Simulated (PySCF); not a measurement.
Job file and geometry (Å, from GFN2-xTB) of an NMR shielding run on SMILES c1coc([C@@H]2CO[SiH2]S2)c1, C6H8O2SSi, PySCF 2.14.0, density-fitted response routines, GIAO PBE0/pcSseg-1 NMR shielding, non-relativistic, gas phase; density fitting, a coarse starting grid and PySCF grid level 2 are the driver's defaults:

```
$ OMP_NUM_THREADS=1 python probes_run.py task.json out

{"job": {"kind": "nmr", "xc": "PBE0", "basis": "pcSseg-1"}, "charge": 0, "multiplicity": 1}
C      2.775571     0.533006     0.170073
C      1.794406     1.403416     0.526333
O      0.587288     0.917430     0.194993
C      0.784127    -0.284210    -0.385359
C     -0.395693    -1.066851    -0.824529
C     -1.359460    -0.252613    -1.692367
O     -2.133216     0.615025    -0.919598
Si    -2.445803     0.218452     0.625113
S     -1.341385    -1.624773     0.654853
C      2.117788    -0.572417    -0.422208
H      3.829732     0.653102     0.311515
H      1.821289     2.365142     0.998740
H     -0.063399    -1.964197    -1.345995
H     -0.797468     0.347382    -2.415704
H     -2.023396    -0.935534    -2.234943
H     -1.881275     1.225838     1.501478
H     -3.846609    -0.113872     0.801089
H      2.568743    -1.458009    -0.819900
```

Question: What does the program print?

Answer: 
```
coarse grid: 16896 points
cycle   1  E = -1070.6504396929  dE =  1.997e+00  |g| = 7.626e-01  |ddm| = 4.197e+00
cycle   2  E = -1070.5224316981  dE =  1.280e-01  |g| = 1.140e+00  |ddm| = 1.654e+00
cycle   3  E = -1070.7598369413  dE = -2.374e-01  |g| = 1.142e-01  |ddm| = 1.081e+00
cycle   4  E = -1070.7622565821  dE = -2.420e-03  |g| = 4.928e-02  |ddm| = 1.814e-01
cycle   5  E = -1070.7628104652  dE = -5.539e-04  |g| = 1.453e-02  |ddm| = 6.759e-02
cycle   6  E = -1070.7628554018  dE = -4.494e-05  |g| = 6.389e-03  |ddm| = 1.861e-02
cycle   7  E = -1070.7628644714  dE = -9.070e-06  |g| = 1.624e-03  |ddm| = 6.251e-03
final grid: 156312 points
cycle   8  E = -1070.8448457896  dE = -2.980e-05  |g| = 1.268e-02  |ddm| = 3.762e-02
cycle   9  E = -1070.8448097007  dE =  3.609e-05  |g| = 1.888e-02  |ddm| = 2.402e-02
cycle  10  E = -1070.8448755844  dE = -6.588e-05  |g| = 1.996e-03  |ddm| = 1.503e-02
cycle  11  E = -1070.8448764771  dE = -8.927e-07  |g| = 3.481e-04  |ddm| = 2.254e-03
cycle  12  E = -1070.8448764994  dE = -2.230e-08  |g| = 1.703e-04  |ddm| = 4.802e-04
cycle  13  E = -1070.8448765058  dE = -6.471e-09  |g| = 3.833e-05  |ddm| = 1.731e-04
cycle  14  E = -1070.8448765061  dE = -3.160e-10  |g| = 1.627e-05  |ddm| = 5.731e-05
converged SCF energy = -1070.8448765061

GIAO shielding tensors (ppm)
atom      isotropic    diamagn.    paramagn.     s11        s22        s33       span
  0 C       69.844     259.319    -189.475    -17.628     65.815    161.346    178.973
  1 C       40.655     248.579    -207.924    -39.107     53.494    107.577    146.684
  2 O       41.484     399.019    -357.535    -97.279    -31.238    252.969    350.247
  3 C       23.596     257.147    -233.551    -58.520     31.480     97.827    156.347
  4 C      136.936     248.438    -111.502    115.597    145.436    149.775     34.179
  5 C      112.052     242.616    -130.564     81.144    113.218    141.794     60.650
  6 O      301.268     396.199     -94.931    247.933    268.203    387.667    139.734
  7 Si     345.511     878.861    -533.350    304.118    335.261    397.154     93.036
  8 S      586.358    1058.317    -471.959    410.690    501.234    847.151    436.460
  9 C       74.791     253.852    -179.062     -2.631     71.466    155.538    158.169
 10 H       25.196      31.078      -5.882     23.167     25.425     26.998      3.831
 11 H       24.315      29.991      -5.676     20.895     25.172     26.878      5.984
 12 H       27.452      32.618      -5.167     22.631     25.552     34.172     11.541
 13 H       27.191      28.780      -1.589     22.996     26.399     32.177      9.182
 14 H       27.522      28.991      -1.470     21.499     26.168     34.898     13.399
 15 H       26.032      29.430      -3.398     21.830     23.984     32.282     10.452
 16 H       26.068      27.796      -1.728     22.312     22.864     33.030     10.718
 17 H       25.372      33.418      -8.046     22.603     25.030     28.483      5.880
```

Question: Turn these shieldings into chemical shifts. Shifts are taken against calculated references (same method and geometry level): $^{13}$C (186.93 ppm) and $^{29}$Si (349.16 ppm) and $^{1}$H (31.72 ppm) against TMS; $^{17}$O (336.08 ppm) against H2O; $^{33}$S (503.73 ppm) against CS2.

Answer: Averaging equivalent atoms: C 3: 163.3; C 1: 146.3; C 0: 117.1; C 9: 112.1; C 5: 74.9; C 4: 50.0; O 2: 294.6; O 6: 34.8; Si 7: 3.6; S 8: -83; H 11: 7.40; H 10: 6.52; H 17: 6.35; H 15: 5.68; H 16: 5.65; H 13: 4.53; H 12: 4.27; H 14: 4.20 ppm. Unscaled 17O shifts of doubly bonded oxygen tend to come out too high, by tens of ppm or more. Experimental scales use liquid or dissolved standards, which lie at an offset from isolated H2O (liquid H2O: subtract about 36 ppm).

Size and cost of the density-fitted run: 224 basis functions, 94 s wall time on 1 thread of an Arm Neoverse N1, shared host; peak memory 1.1 GiB.
